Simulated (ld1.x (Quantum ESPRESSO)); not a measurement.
Building the ultrasoft potential for mercury (LDA (PZ), scalar-relativistic).

ld1.x (Quantum ESPRESSO) 7.5 was run on this input:

```
&input
   title='Hg', zed=80., rel=1, dft='PZ', iswitch=3,
   config='[Xe] 4f14 5d10 6s0 6p0',
   nld=4, rlderiv=1.75, eminld=-12.0, emaxld=5.0, deld=0.04
 /
 &inputp
   pseudotype=3, tm=.true., lloc=-1, rcloc=0.45,
   nlcc=.true., rcore=0.25,
   which_augfun='PSQ', rmatch_augfun_nc=.true.,
   file_pseudopw='Hg.UPF', file_wfcaegen='ae.wfc', file_wfcncgen='nc.wfc', file_beta='beta', file_chi='chi', file_wfcusgen='us.wfc'
 /
8
5S  1  0   2.00   0.00  1.15  1.30  0.0
6S  2  0   0.00   0.00  1.15  1.30  0.0
5P  2  1   6.00   0.00  0.35  0.40  0.0
6P  3  1   0.00   0.00  0.35  0.40  0.0
5D  3  2  10.00   0.00  1.20  1.60  0.0
5D  3  2   0.00  -0.45  1.20  1.60  0.0
4F  4  3  14.00   0.00  0.60  0.75  0.0
4F  4  3   0.00  -8.20  0.60  0.75  0.0
 &test
   configts(1)='4f14 5s2 5p6 5d10 6s0 6p0'
 /
```

Command:

```bash
ld1.x < Hg.in > Hg.out
```

The program printed (shortened: banner, matrices, multipoles, cross overlaps and the repeated all-electron block are left out):

```
[... start of the log left out ...]
     s(4P/4P) =  1.000000  <r> =   0.4258  <r2> =    0.2060  r(max) =   0.3938
     s(3D/3D) =  1.000000  <r> =   0.1651  <r2> =    0.0319  r(max) =   0.1361
     s(5S/5S) =  1.000000  <r> =   0.9006  <r2> =    0.9099  r(max) =   0.8232
     s(5P/5P) =  1.000000  <r> =   1.0383  <r2> =    1.2190  r(max) =   0.9328
     s(4D/4D) =  1.000000  <r> =   0.4492  <r2> =    0.2331  r(max) =   0.4037
     s(4F/4F) =  1.000000  <r> =   0.4826  <r2> =    0.2811  r(max) =   0.3653
     s(5D/5D) =  1.000000  <r> =   1.4434  <r2> =    2.4378  r(max) =   1.1537
     s(6S/6S) =  1.000000  <r> =   2.3550  <r2> =    6.2189  r(max) =   2.0761
     s(6P/6P) =  1.000000  <r> =   2.9888  <r2> =   10.0480  r(max) =   2.5999

     ------------------------ End of All-electron run ------------------------

     --------------------- Generating US pseudopotential ---------------------

      Generating local potential from pseudized AE potential:
      Matching radius rcloc =   0.4500

      Local pseudo, rcloc= 0.446 Estimated cut-off energy=   121.79 Ry

      Computing core charge for nlcc:

       r > 0.25 : true rho core
       r < 0.25 : rho core = a sin(br)/r    a= 304.44  b=   9.39

      Integrated core pseudo-charge :  26.70
      Wfc-us  5S rcutus= 1.307  Estimated cut-off energy=    31.69 Ry
      Wfc-us  6S rcutus= 1.307  Estimated cut-off energy=    61.69 Ry
      Wfc-us  5P rcutus= 0.404  Estimated cut-off energy=   529.53 Ry
      l=   1 integral=    0.000055414 r(ikk)     0.474959076

 %%%%%%%%%%%%%%%%%%%%%%%%%%%%%%%%%%%%%%%%%%%%%%%%%%%%%%%%%%%%%%%%%%%%%%%%%%%%%%
     Error in routine compute_chi (1):
     chi too large beyond r_c
 %%%%%%%%%%%%%%%%%%%%%%%%%%%%%%%%%%%%%%%%%%%%%%%%%%%%%%%%%%%%%%%%%%%%%%%%%%%%%%

     stopping ...
```

The run stopped because the function χ = (ε − T − V_loc)φ does not vanish beyond the cutoff radius.

The run took about 0.59 s on one core of a shared server CPU.
